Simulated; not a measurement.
`NC[SiH](O)O` and `NC[SiH](O)Br` differ in one atom or group.

PBE0-D4/def2-TZVP geometries, multiplicity 1. Each molecule was computed in one conformer, which needn't be the lowest.

Scalar relativity is left out up to krypton. Spin–orbit coupling is left out; it splits and shifts lone-pair levels of the heavy atoms by tenths of an eV.

```csv
property,`NC[SiH](O)O`
HOMO energy (ωB97M-V/def2-TZVPP) / eV,-9.63
HOMO–LUMO gap (B3LYP/def2-TZVPP) / eV,7.26
LUMO energy (ωB97M-V/def2-TZVPP) / eV,2.02
HOMO energy (B3LYP/def2-TZVPP) / eV,-7.06
size of the dipole moment (PBE/def2-TZVPP) / D,3.04
HOMO energy (PBE0/def2-TZVPP) / eV,-7.27
```

Q: What does the change do to each property? (Best estimate.)

A: The calculation gave: 
```
                                      property  `NC[SiH](O)Br`  shift
         HOMO energy (ωB97M-V/def2-TZVPP) / eV           -9.09   0.54
         HOMO–LUMO gap (B3LYP/def2-TZVPP) / eV            6.47  -0.79
         LUMO energy (ωB97M-V/def2-TZVPP) / eV            1.78  -0.24
           HOMO energy (B3LYP/def2-TZVPP) / eV           -6.54   0.52
size of the dipole moment (PBE/def2-TZVPP) / D            1.43  -1.61
            HOMO energy (PBE0/def2-TZVPP) / eV           -6.77   0.50
```

With PBE0 the HOMO rises by 0.50 eV and the LUMO falls by 0.30 eV, so the gap narrows by about 0.80 eV. PBE moves the HOMO by 0.43 eV and ωB97M-V by 0.54 eV. Dipoles are sizes alone; their direction can turn.

B3LYP here is the variant with VWN-RPA as its local correlation; programs differ in this.

Positive LUMOs are unbound, so they and the gaps depend on the basis.

Wall-clock times of runs on species here (11 to 12 atoms): PBE0-D4/def2-TZVPP single point (2 runs), 3 to 6.5 s each on 2 to 4 threads; wB97M-V/def2-TZVPP single point (2 runs), 12 to 20 s each on 2 to 4 threads; PBE0-D4/def2-TZVP relaxation (2 runs), 15 to 51 s each on 2 to 4 threads, plus one NVIDIA H100 GPU for one of the runs. They ran on AMD EPYC 7R13 or Arm Neoverse V1. The hosts and some GPUs were shared, and the program was a development build.
